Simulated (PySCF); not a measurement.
# A series of derivatives of C=C([SiH3])C(C)C

Parent skeleton `[CH2:1]=[C:2]([SiH3:3])[CH:4]([CH3:5])[CH3:6]`; one hydrogen on atom 1 is replaced by X. Hydrogens on one atom are averaged.

PySCF calculation with shieldings: GIAO PBE0/pcSseg-1 and GFN2-xTB structure; one computed conformer, rapidly exchanging positions averaged, gas phase, no relativistic terms.

Chemical shifts δ = σref − σ; 13C (186.93 ppm), 29Si (349.16 ppm), 1H (31.72 ppm) vs TMS, all at this level.

Parent (X = H): C1 134.3, C2 158.4, Si3 -87.5, C4 45.8, C5 24.2, C6 24.2, H(C1) 5.93, H(Si3) 4.15, H(C4) 2.40 ppm. Effects are Δδ = δ(X) − δ(H), positive for deshielding.

**Question.** Give Δδ (ppm) for X = isopropenyl, OSiH3, propynyl, SOCH3, OC2H5.

**Answer.** 
```tsv
X	SMILES	C1	C2	Si3	C4	C5	C6	H(C1)	H(Si3)	H(C4)
isopropenyl	C=C(C)/C=C(\[SiH3])C(C)C	+15.9	-12.6	+16.6	-3.1	+0.8	+0.8	+1.05	+0.30	+0.09
OSiH3	CC(C)/C([SiH3])=C/O[SiH3]	+18.3	-29.5	-5.5	-9.8	+1.4	+1.4	+0.98	-0.02	-0.15
propynyl	CC#C/C=C(\[SiH3])C(C)C	-5.8	+5.3	+6.5	-8.9	+0.9	+0.9	+0.56	+0.12	-0.09
SOCH3	CC(C)/C([SiH3])=C/[S@](C)=O	+8.8	+7.4	-19.4	-2.3	-1.1	-1.8	+0.53	+0.51	+0.47
OC2H5	CCO/C=C(\[SiH3])C(C)C	+25.6	-37.3	-5.3	-9.2	+1.8	+1.8	+0.88	-0.04	-0.19
```

**Question.** Which position responds most, and to which substituents?

**Answer.** C2: from -37.3 ppm with OC2H5 to +7.4 ppm with SOCH3.

Timing: 6 timed runs behind this (PBE0/pcSseg-1 NMR shielding; inputs of 18 to 25 atoms) took 54 s to 2.4 min of wall time each (median 2 min), on one thread of Arm Neoverse N1 or Intel Xeon at 2.7 GHz. The hosts were shared, so the times are rough.
